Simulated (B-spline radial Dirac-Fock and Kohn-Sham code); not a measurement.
# Scattering functions of Db⁷⁹⁺

System: the Db⁷⁹⁺ ion, configuration [Ar] 3d8 (predicted ground configuration).

Level of theory: Dirac-Fock densities; a radial B-spline solver. f₀ is the Fourier transform of the spherical electron density, S the Waller-Hartree incoherent function, and s = sin θ/λ.

```
s (Å⁻¹)      f₀       S
      0  26.000   0.000
   0.08  25.987   0.011
    0.1  25.980   0.018
   0.12  25.971   0.026
   0.15  25.955   0.040
   0.18  25.935   0.057
   0.22  25.904   0.086
   0.26  25.866   0.119
   0.31  25.809   0.170
   0.38  25.714   0.254
   0.45  25.600   0.354
   0.55  25.406   0.526
   0.66  25.150   0.750
   0.79  24.794   1.060
   0.96  24.247   1.533
   1.15  23.536   2.140
   1.39  22.511   3.002
   1.67  21.175   4.101
   2.01  19.425   5.504
   2.42  17.252   7.202
   2.92  14.697   9.161
   3.52  12.003  11.253
   4.24   9.491  13.365
```

f₀ starts at the number of electrons, 26, and has fallen to half at s ≈ 3.30 Å⁻¹. The sum of ⟨r²⟩ over the electrons is 0.2709 bohr².

Values without a named source are computed, but for edge energies of neutral atoms, which are taken from tables.
